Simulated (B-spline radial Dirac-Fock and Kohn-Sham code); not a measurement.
**Core-level shifts of radium with charge state**

Level of theory: Dirac-Fock ΔSCF + Breit + QED; a radial B-spline solver. Each ion is free and in its tabulated ground configuration. Correlation energy is missing from these numbers.

Reference: Ra⁴⁴⁺, [Kr] 4d8, with K 105958.0 eV, L2 20534.4 eV, L3 17495.3 eV, N2 2842.2 eV, N4,5 2358.7 eV, Kα1 (K-L3) 88462.7 eV, Kβ1 (K-M3) 100168.9 eV, Lℓ (L3-M1) 10658.2 eV. Shifts from it, in eV (a dash: the subshell is empty, belongs to an open shell averaged over j, or its hole state is left out as unreliable):

| ion | configuration | K | L2 | L3 | N2 | N4,5 | Kα1 | Kβ1 | Lℓ |
| --- | --- | --- | --- | --- | --- | --- | --- | --- | --- |
| Ra⁴⁵⁺ | [Kr] 4d7 | +94.3 | +93.5 | +92.9 | +67.0 | +67.9 | +1.44 | +11.12 | +8.94 |
| Ra⁴⁶⁺ | [Kr] 4d6 | ? | ? | ? | ? | ? | ? | ? | ? |
| Ra⁴⁷⁺ | [Kr] 4d5 | +286.5 | +284.0 | +282.0 | +202.7 | +205.4 | +4.54 | +34.41 | +27.62 |
| Ra⁴⁸⁺ | [Kr] 4d4 | +384.5 | +381.0 | +378.3 | +271.5 | +275.2 | +6.20 | +46.59 | +37.36 |

Q: Give the missing shifts for Ra⁴⁶⁺.

A: K +189.8, L2 +188.2, L3 +186.9, N2 +134.6, N4,5 +136.3, Kα1 +2.96, Kβ1 +22.59, Lℓ +18.15 (eV).

Over this range K (1s) moves by +384.5 eV and Kα1 by +6.2 eV: a line is a difference of two levels that shift in the same direction.

Values without a named source are computed, but for edge energies of neutral atoms, which are taken from tables.
